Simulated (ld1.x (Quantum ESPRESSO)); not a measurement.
# Transferability test, PAW potential for americium

americium, PAW, made with ld1.x (Quantum ESPRESSO) 7.5 (PBE, scalar-relativistic). Core [Xe] 4f14 5d10, reference 5f7 6s2 6p6 6d1 7s1 7p0. Waves: 6s (bound): rcut 1.75, rcutus 1.95 bohr; 7s (bound): rcut 1.75, rcutus 1.95 bohr; 6p (bound): rcut 2.50, rcutus 3.00 bohr; 7p (bound, empty): rcut 2.50, rcutus 3.00 bohr; 6d (bound): rcut 2.05, rcutus 2.80 bohr; 6d channel at 0.3 Ry: rcut 2.05, rcutus 2.80 bohr; 5f (bound): rcut 0.95, rcutus 1.15 bohr; 5f channel at 4.35 Ry: rcut 0.95, rcutus 1.15 bohr. Local part: all-electron potential smoothed inside 2.15 bohr (lloc = -1). Core correction: a·sin(br)/r model core, default radius (core density twice the valence density). Augmentation charge: PSQ, inside the norm-conserving radii.

Energies are relative to the spin-unpolarised reference configuration 5f7 6s2 6p6 6d1 7s1 7p0; without spin polarisation the order of configurations can differ from experiment. The frozen-core shift is the all-electron ΔE with the core orbitals held at their reference shape minus the fully relaxed ΔE.

Its overlap operator is not positive definite in a basis up to 400 Ry (lowest eigenvalue p -0.21), so the file is unfit for use: the generalised eigenproblem breaks down once the basis is large enough, and its test numbers describe a broken file.

```json
{"valence configuration": "5f7 6s2 6p6 6d0 7s2 7p0", "charge": "0", "ΔE all-electron (eV)": "-2.720", "error AE − PS (meV)": "+2.4", "frozen-core shift (meV)": "-1.7"}
{"valence configuration": "5f7 6s2 6p6 6d0 7s1 7p0", "charge": "+1", "ΔE all-electron (eV)": "3.672", "error AE − PS (meV)": "-3.9", "frozen-core shift (meV)": "+4.7"}
{"valence configuration": "5f7 6s2 6p6 6d0 7s0 7p0", "charge": "+2", "ΔE all-electron (eV)": "15.548", "error AE − PS (meV)": "-14", "frozen-core shift (meV)": "+14"}
{"valence configuration": "5f7 6s2 6p6 6d0 7s1 7p1", "charge": "0", "ΔE all-electron (eV)": "0.345", "error AE − PS (meV)": "-0.4", "frozen-core shift (meV)": "+1.7"}
{"valence configuration": "5f7 6s2 6p6 6d0 7s1.5 7p0", "charge": "+0.5", "ΔE all-electron (eV)": "-0.169", "error AE − PS (meV)": "-0.2", "frozen-core shift (meV)": "+1.0"}
{"valence configuration": "5f7 6s2 6p6 6d0.5 7s1.5 7p0", "charge": "0", "ΔE all-electron (eV)": "-1.364", "error AE − PS (meV)": "+1.4", "frozen-core shift (meV)": "-1.1"}
{"valence configuration": "5f7 6s2 6p5 6d0 7s2 7p0", "charge": "+1", "ΔE all-electron (eV)": "24.756", "error AE − PS (meV)": "-17", "frozen-core shift (meV)": "+49"}
```

A variational frozen-core shift is positive and of second order in the change. This column holds negative values, so the frozen-core run of ld1.x carries numerical noise or an error of first order here, and the column gives no more than the rough size of the effect.

The ghost test of this file was not conclusive.

Timing: the calculation behind this took 12 s of wall time on one thread (processor not recorded).
